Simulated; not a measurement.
Results of a calculation; reference values are marked as such.
Species: Lv I. Configuration: [Rn] 5f14 6d10 7s2 7p4 (a chosen configuration; the ground configuration is not known). Level of theory: scalar-relativistic Kohn-Sham, OLYP, spin-polarised, spherical densities, finite nucleus; open shells are filled with parallel spins first (spin-orbit coupling, left out, can overturn this in heavy ions); Fermi nuclear charge, rms radius 6.12 fm (estimated from 0.836 A^(1/3) + 0.57 fm) (a radial shooting solver on a logarithmic mesh with Libxc functionals).

Normalised radial functions P(r) = r R(r), r in bohr:

r	6d down
0.001328	0.0001
0.002146	0.0003
0.003496	0.0010
0.005649	0.0034
0.00913	0.0109
0.01475	0.0330
0.02384	0.0884
0.03853	0.1906
0.06227	0.2688
0.1014	0.0885
0.1639	-0.3160
0.2649	-0.1102
0.4282	0.5157
0.692	-0.1280
1.118	-0.9746
1.807	-0.6629
2.944	-0.1546
4.758	-0.0122
7.689	-0.0002

6d down: eigenvalue -26.382 eV, 3 radial nodes at r = 0.113, 0.285, 0.656 bohr, <r> = 1.39 bohr, 90 % of the charge inside 2.04 bohr.

Cost: the run behind this took 0.43 s (wall time) on one thread (processor not recorded).
